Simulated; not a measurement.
```yaml
crystal:
  periodic: [false, false, false]
  atoms:
    - {symbol: Au, position_ang: [0.003449, 0.018819, -2.327510]}
    - {symbol: N, position_ang: [-0.051322, -0.040528, -0.619606]}
    - {symbol: C, position_ang: [-0.260794, 0.247138, 0.824771]}
    - {symbol: C, position_ang: [0.087678, 0.217346, 2.068450]}
    - {symbol: H, position_ang: [-0.353695, 0.760986, 2.763836]}
    - {symbol: H, position_ang: [0.733071, -0.010806, 2.503156]}
    - {symbol: H, position_ang: [-0.573847, -0.910867, 2.679362]}
    - {symbol: O, position_ang: [-0.045989, 0.227680, -4.039999]}
    - {symbol: H, position_ang: [0.187111, -0.700927, -4.645521]}
basis:
  gaussian: {orbitals: def2-TZVP}
total_charge: -1
magnetization: {spin_polarized: true, initial_magnetization: 1}
hamiltonian: {xc: {name: wB97}}
scf: {lower_state_search: off}
output: {forces: true}
```

```sh
$ dft run in.yaml --threads 2 --pin off --events-out ev --progress --plain --max-ram 4352MiB
```

It prints (some lines left out):

```
Functional definition: wB97
1200 factors; their error is unknown
365 factors; integrals over basis functions are off by at most 3.8e-5 eV
mean field evaluation 1: about -9354.3693 eV, gradient 3.9e1 eV
mean field evaluation 2: about -9350.5200 eV, gradient 5.3e1 eV
mean field evaluation 4: about -9361.1298 eV, gradient 4.9e0 eV
mean field evaluation 8: about -9361.2705 eV, gradient 4.0e-1 eV
mean field evaluation 16: about -9361.2835 eV, gradient 1.5e0 eV
mean field -9361.32167749 eV, -344.0222263161 hartree, gradient 2.3e-6 eV, S^2 1.032239; 0 other end points of the search recorded, 0 dependent functions left out
reference -9361.32166736 eV, -344.0222259436 hartree; 26, 25 occupied and 162, 163 virtual orbitals, 1200 factors
Total energy: -9361.32166736 eV, -344.0222259436 hartree
Atom 0 at     0.003449     0.018819    -2.327510 Å, force    -0.164417    -0.307606     1.553816 eV/Å
Atom 1 at    -0.051322    -0.040528    -0.619606 Å, force    -1.183645     0.758807    19.090011 eV/Å
Atom 2 at    -0.260794     0.247138     0.824771 Å, force     0.804782    -0.322037   -15.589501 eV/Å
Atom 3 at     0.087678     0.217346     2.068450 Å, force   -16.561381     1.338578    -7.067843 eV/Å
Atom 4 at    -0.353695     0.760986     2.763836 Å, force    -3.019620     3.592625     2.555797 eV/Å
Atom 5 at     0.733071    -0.010806     2.503156 Å, force    19.785733    -6.367274    10.071423 eV/Å
Atom 6 at    -0.573847    -0.910867     2.679362 Å, force     0.312136     0.312230    -0.193457 eV/Å
Atom 7 at    -0.045989     0.227680    -4.039999 Å, force     1.180142    -2.984369   -12.959168 eV/Å
Atom 8 at     0.187111    -0.700927    -4.645521 Å, force    -1.153730     3.979046     2.538923 eV/Å
Dipole moment:     0.290131    -0.019865    -0.716937 e Å
Checks for a lower state left out: stability, starts, cluster_reference, orbital_swaps, neighbouring_geometries, increment
```

It took 17 s on 2 threads of Arm Neoverse V1 on a shared host.

In the def2 sets Au takes a core potential; there is no spin–orbit coupling. The highest occupied level of an anion often lies above zero with these methods, and sets without diffuse functions describe the outer electron poorly. The charge -1 doublet is spin-contaminated (final ⟨S²⟩ up to 1.03, 0.75 for a pure state).

The dipole of an ion depends on the origin.
